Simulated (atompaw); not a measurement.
# Pseudopotential generation for zinc: PAW (atompaw), PBE, scalar-relativistic.

atompaw 4.2.0.5 was run on this input:

```
Zn 30
GGA-PBE scalarrelativistic loggrid 1500 logderivrange -3 5 201
4 4 3 0 0 0
4 0 1.5
4 1 0
0 0 0
c
c
c
v
c
c
v
v
2
2.35 2.30 1.75 1.95
y
1.35
n
y
0.4
n
y
1.3
n
custom rrkj vanderbiltortho besselshape
3 0 troulliermartins
2.35
2.35
2.20
2.20
1.25
1.25
PWSCFOUT
UPFDX 0.0125d0 UPFXMIN -7.d0 UPFZMESH 30.d0
END
```

Command:

```bash
atompaw < Zn.input > Zn.log
```

Output (summary file):

```
Completed calculations for Zn (AE)

 Exchange-correlation type: GGA, Perdew-Burke-Ernzerhof

 Radial integration grid is logarithmic
 r0 =   2.7940573E-04 h =   8.3821719E-03   n =      1500 rmax =   8.0000000E+01

 Scalar relativistic calculation

 AEatom converged in  31 iterations
   nz     =  30.00
   delta  =       5.749172312269E-17

 All Electron Orbital energies:
  n  l      occupancy      energy
  1  0      2.0000000E+00 -7.0046927E+02
  2  0      2.0000000E+00 -8.5469744E+01
  3  0      2.0000000E+00 -9.8376772E+00
  4  0      1.5000000E+00 -7.2326940E-01
  2  1      6.0000000E+00 -7.4129159E+01
  3  1      6.0000000E+00 -6.4697723E+00
  4  1      0.0000000E+00 -3.1179492E-01
  3  2      1.0000000E+01 -1.0833646E+00

 Total energy
   Total                    :    -3591.74790575282805

 ---
 Completed calculations for Zn (SC)

 Exchange-correlation type: GGA, Perdew-Burke-Ernzerhof

 Radial integration grid is logarithmic
 r0 =   2.7940573E-04 h =   8.3821719E-03   n =      1500 rmax =   8.0000000E+01

 Scalar relativistic calculation

 SCatom converged in   1 iterations
   nz     =  30.00
   delta  =       9.397654235672E-17

 Valence Electron Orbital energies:
  n  l      occupancy      energy
   4  0      1.5000000E+00 -7.2326940E-01
   4  1      0.0000000E+00 -3.1179492E-01
   3  2      1.0000000E+01 -1.0833646E+00

 Total energy
   Total                    :    -3591.74790577189196
   Valence                  :     -243.47871523418533

 PAW parameters:
       lmax =            2
         rc =    2.3664710904572814
        irc =         1080
   rc_shape =    2.3076976326307137
    rc_vloc =    1.7499725042106897
    rc_core =    1.9514736296631718
   Vloc: Norm-conserving Troullier-Martins with l= 3;e=   0.0000E+00
   Projector type: RRKJ pseudization + Vanderbilt ortho.
   Bessel compensation charge shape zeroed at   2.3077E+00

 Number of basis functions     6
 No.   n  nodes  l      Energy         Cp coeff         Occ
  1    4    3    0   -0.7232694E+00  0.2786901E+02  0.1500000E+01
  2  999    4    0    0.1350000E+01  0.7158217E-01  0.0000000E+00
  3    4    2    1   -0.3117949E+00  0.1068783E+04  0.0000000E+00
  4  999    3    1    0.4000000E+00  0.1338997E+03  0.0000000E+00
  5    3    0    2   -0.1083365E+01 -0.1841698E+01  0.1000000E+02
  6  999    1    2    0.1300000E+01 -0.2863550E+01  0.0000000E+00

 Eigenvalues of overlap operator (in the basis of projectors):
    1        3.75154764E-03
    2        6.42049251E-01
    3        4.74759431E+00
    4        1.24666709E+01
    5        6.32352589E+01
    6        1.21986197E+03

 Orbital leakage outside PAW augmentation regions
   orb  is_core?  %out_of_sphere
   1 0    T          -0.00
   2 0    T          -0.00
   3 0    T           0.00
   4 0    F          49.85
   2 1    T           0.00
   3 1    T           0.03
   4 1    F          77.48
   3 2    F           2.18

 Summary of PAW energies
   Total valence energy     :   -243.47872008566432
   Smooth energy            :     31.90388978398598
   One center               :   -275.38260986965031
   Smooth kinetic           :     57.42645718482713
   Vloc energy              :    -19.22239584395976
   Smooth exch-corr         :     -8.67300962528621
   One-center xc            :   -134.14709304330566
```

The run took about 2.7 s on one core of a shared server CPU.
